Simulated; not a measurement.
Cost and result up the ladder for InMe2Ph (C₈H₁₁In) (20 atoms). Total charge 0; singlet. Geometry: PBE-D4/def2-SVP.

Cartesian coordinates in Å:
```
In 1.316 0.310 0.927
C 1.120 1.753 2.560
H 0.133 2.254 2.539
H 1.916 2.520 2.493
H 1.233 1.230 3.531
C 3.180 -0.740 0.467
H 3.026 -1.514 -0.310
H 3.585 -1.220 1.380
H 3.934 -0.015 0.101
C -0.435 -0.102 -0.306
C -0.385 -1.057 -1.347
C -1.511 -1.326 -2.143
C -2.713 -0.639 -1.910
C -2.785 0.315 -0.882
C -1.655 0.576 -0.089
H 0.550 -1.608 -1.547
H -1.452 -2.075 -2.949
H -3.597 -0.847 -2.533
H -3.727 0.856 -0.697
H -1.733 1.329 0.714
```

The program on 4 threads of Arm Neoverse V2 on a shared host. Times are rough, and most runs start from the orbitals of an earlier one. r2SCAN0-D4/def2-TZVP serves as the yardstick here, not as an exact answer. Differences are given only for rows in sets of like size (and for xTB, whose basis is part of the method), since another set adds its own error. Binding counts from free atoms at the same level (In doublet, C triplet, H doublet; other spins of the atoms weren't run), without zero-point energy or a counterpoise term.

In the def2 sets In takes a core potential; there is no spin–orbit coupling. Correlated methods freeze 12 core orbitals; core or outer-core shells of In are correlated, in sets that lack core-valence functions.

Correlated methods converge slowly with the basis.

| level | functions | wall time | binding energy per atom (eV) | difference from r2SCAN0-D4/def2-TZVP (eV) | remarks |
| --- | --- | --- | --- | --- | --- |
| PBE-D4/def2-SVP | 193 | 2.9 s | 4.55 | – | – |
| PBE0-D4/def2-SVP | 193 | 4.4 s | 4.48 | – | – |
| revPBE-D4/def2-TZVP | 364 | 6 s | 4.40 | 0.05 | – |
| PBE-D4/def2-TZVP (with forces) | 364 | 7.5 s | 4.51 | 0.16 | – |
| PBE0-D4/def2-TZVP | 364 | 11 s | 4.44 | 0.09 | – |
| r2SCAN-D4/def2-TZVP | 364 | 12 s | 4.41 | 0.06 | – |
| r2SCAN0-D4/def2-TZVP | 364 | 17 s | 4.35 | 0.00 | – |
| MP2/def2-TZVP | 364 | 17 s | 4.34 | -0.01 | restricted SCF unstable |
